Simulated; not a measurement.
Consider the ligand exchange at the Si–I bond: `C[Si](F)(F)I` + `CCO` → `CCO[Si](C)(F)F` + HI.

Computed with an electronic-structure code on PBE0-D4/def2-TZVP structures; ΔE is electronic, products minus reactants. CBS: MP2 limit from def2 TZ/QZ plus the TZ coupled-cluster correction, frozen cores. Functionals use def2-TZVPP. Elements past krypton have def2 core potentials. For I outer-core shells are correlated without core-valence functions, which leaves a few kJ/mol of doubt a bond. One conformer a species, not always the lowest.

`C[Si](F)(F)I`:

```xyz
8

C     1.017    0.053   -0.201
Si   -0.751   -0.152    0.250
F    -1.238   -1.626   -0.070
F    -0.956    0.059    1.807
I    -2.212    1.387   -0.911
H     1.625   -0.665    0.355
H     1.159   -0.117   -1.269
H     1.356    1.062    0.040
```

`CCO`:

```xyz
9

C     0.472    0.558    0.548
C    -0.343   -0.039   -0.579
O    -0.246   -1.447   -0.641
H     0.413    1.649    0.534
H     1.520    0.266    0.461
H     0.103    0.220    1.521
H     0.025    0.321   -1.543
H    -1.392    0.277   -0.497
H    -0.551   -1.806    0.196
```

`CCO[Si](C)(F)F`:

Cartesian coordinates in Å:
```
C -2.364 0.130 0.168
C -1.185 1.060 0.335
O -0.031 0.559 -0.329
Si 1.111 -0.399 0.285
C 2.459 -0.645 -0.931
F 1.663 0.229 1.640
F 0.491 -1.797 0.727
H -2.581 -0.026 -0.891
H -2.166 -0.841 0.626
H -3.250 0.560 0.642
H -1.399 2.035 -0.109
H -0.966 1.224 1.396
H 3.229 -1.302 -0.523
H 2.069 -1.097 -1.845
H 2.920 0.310 -1.191
```

HI:

Z-matrix (Å, degrees):
```
I
H 1 1.610
```

```json
{"level": "r2SCAN-D4", "ΔE (kJ/mol)": "-39.8"}
{"level": "MP2/def2-QZVPP", "ΔE (kJ/mol)": "-34.5"}
```

What does CCSD(T)/CBS give? (Estimate.)

The program gave: -39.5 kJ/mol. The listed levels differ from it by -0.3, 5.0 kJ/mol.

Largest T1 diagnostic among the species: 0.011.

In def2-TZVPP, CCSD(T) changes the Hartree–Fock value by +7.5 kJ/mol (the triples alone add +2.5 kJ/mol) and MP2 changes it by +16.6 kJ/mol. From PBE to PBE0 (25 % exact exchange), in def2-TZVPP and without D4, ΔE moves by −4.6 kJ/mol.

CCSD(T)/CBS has its own doubt, a few kJ/mol and more with outer-core shells, so smaller differences from it don't rank the levels.

Wall times of runs on species here (2 to 15 atoms): PBE0-D4/def2-TZVPP single point (4 runs), 0.35 to 2.4 s each on 2 to 4 threads, plus one NVIDIA H100 GPU for one of the runs; CCSD(T)/def2-QZVPP single point, 2.6 s on 2 threads; PBE0-D4/def2-TZVP relaxation (4 runs), 2 to 28 s each on 2 to 4 threads, plus one NVIDIA H100 GPU for one of the runs; PBE0-D4/def2-TZVP vibrational analysis (3 runs), 3.6 to 63 s each on 2 to 4 threads. They ran on AMD EPYC 7R13 or AMD EPYC 9B45 (where recorded). Some hosts and some GPUs were shared with other jobs. The program was a development build.
